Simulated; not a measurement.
`CBO[SiH2]F` + `BS[SiH2]C` → `BS[SiH2]BC` + `CO[SiH2]F`  (redistribution)

Program: an electronic-structure code. Geometries: PBE0-D4/def2-TZVP. ΔE: electronic, gas phase. CCSD(T)/CBS adds triple-zeta CCSD(T) − MP2 to the extrapolated MP2 energy (def2 sets, frozen cores). Functionals use def2-TZVPP. B3LYP here is the variant with VWN-RPA as its local correlation; programs differ in this. One conformer a species, not always the lowest.

```
          level  ΔE (kJ/mol)
       B3LYP-D4        250.7
        ωB97M-V        259.9
         B2PLYP        259.5
            PBE        241.8
         r2SCAN        255.8
           PBE0        249.4
  HF/def2-TZVPP        264.2
CCSD/def2-TZVPP        257.6
```

**Question.** What does CCSD(T)/CBS give? (Estimate.)

**Answer.** The program gave: +257.4 kJ/mol. The listed levels differ from it by -6.7, 2.5, 2.1, -15.6, -1.6, -8.0, 6.8, 0.2 kJ/mol.

Largest T1 diagnostic among the species: 0.014.

From PBE to PBE0 (25 % exact exchange), in def2-TZVPP and without D4, ΔE moves by +7.6 kJ/mol. The D4 term adds −3.7 kJ/mol with B3LYP and −2.3 kJ/mol with PBE0; it sums over pairs of atoms, weighted by their polarisabilities, and B3LYP, whose exchange is more repulsive, gets the larger term.

CCSD(T)/CBS has its own doubt, a few kJ/mol and more with outer-core shells, so smaller differences from it don't rank the levels.

Wall-clock times of runs on species here (9 to 13 atoms): PBE0-D4/def2-TZVPP single point (4 runs), 2.6 to 6.5 s each; CCSD(T)/def2-TZVPP single point (4 runs), 97 s to 5.5 min each. They ran on 2 to 4 threads of various Arm Neoverse and Intel Xeon processors (where recorded). Some hosts were shared with other jobs. The program was a development build.
